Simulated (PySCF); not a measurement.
## At⁺ (astatine, charge +1) across methods

[Xe] 4f14 5d10 6s2 6p4, high-spin 3P determinant. All numbers are calculated (PySCF 2.14, scalar relativity by spin-free X2C-1e, in x2c-TZVPPall with one added diffuse shell each of s, p, d, f type (12s8p7d4f, 99 functions)).

```
 method  E (hartree)  mean ε 6s β (eV)  mean ε 6p α (eV)  mean ε 6p β (eV)  Σ⟨r²⟩ (bohr²)   ⟨S²⟩
LC-wPBE    -22873.01           -31.392           -19.099           -17.614          63.55  2.005
    LDA    -22859.76           -27.415           -15.253           -13.982          63.80  2.001
    PBE    -22873.29           -26.965           -15.130           -13.774          63.89  2.003
   PBE0    -22872.96           -28.363           -16.402           -14.907          63.75  2.003
  TPSSh    -22872.29           -27.487           -15.706           -14.289          63.79  2.003
wB97M-V    -22871.83           -30.787           -18.520           -17.100          63.96  2.003
 r2SCAN    -22873.17           -27.157           -15.570           -14.019          63.74  2.005
```

Question: Estimate the same row for UHF.

Answer: E (hartree) = -22866.82325; mean ε 6s β (eV) = -31.290; mean ε 6p α (eV) = -19.369; mean ε 6p β (eV) = -17.320; Σ⟨r²⟩ (bohr²) = 64.26; ⟨S²⟩ = 2.010.

Spin-orbit coupling is strong in this species (close to jj coupling), so the high-spin LS determinant is a model state, not a physical level.

Time and hardware: 8 timed runs behind this needed 1.6 to 19 s of wall time each (median 8.5 s), on one thread of Arm Neoverse V2. The hosts were shared with other jobs, which can slow a run. Work shared with other runs, such as the integrals, isn't counted.
